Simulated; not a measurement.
Isolated molecules relaxed with PBE0-D4/def2-TZVP; ΔE leaves out vibrations. CCSD(T)/CBS is the MP2 limit (def2-TZVPP, def2-QZVPP) plus CCSD(T) − MP2 in def2-TZVPP, frozen cores. This one scheme is used for every species. DFT in def2-TZVPP. For Br, Ge outer-core shells are correlated without core-valence functions, which leaves a few kJ/mol of doubt a bond. Scalar relativity is left out up to krypton. One conformer a species, not always the lowest.

`[AlH2][CH2]CBr` + `[CH3][GeH3]` → `[CH3][GeH2][CH2]Br` + `[CH3][AlH2]`  (formal exchange of groups at a C–C bond)

```csv
level,ΔE (eV)
ωB97M-V,-0.30
MP2/CBS(def2),-0.35
```

Question: What does CCSD(T)/CBS give? (An estimate is asked.)

Answer: Computed: -0.32 eV. The listed levels differ from it by 0.02, -0.03 eV.

Largest T1 diagnostic among the species: 0.010.

In def2-TZVPP, CCSD(T) changes the Hartree–Fock value by −0.08 eV (the triples alone add −0.00 eV) and MP2 changes it by −0.11 eV.

CCSD(T)/CBS has its own doubt, a few kJ/mol and more with outer-core shells, so smaller differences from it don't rank the levels.

Wall-clock times of runs on species here (7 to 11 atoms): PBE0-D4/def2-TZVPP single point (4 runs), 1.2 to 7.5 s each on 2 to 4 threads; CCSD(T)/def2-QZVPP single point, 6.2 min on 2 threads. They ran on AMD EPYC 7R13 or AMD EPYC 9R45 (where recorded). Some hosts were shared with other jobs. The program was a development build.
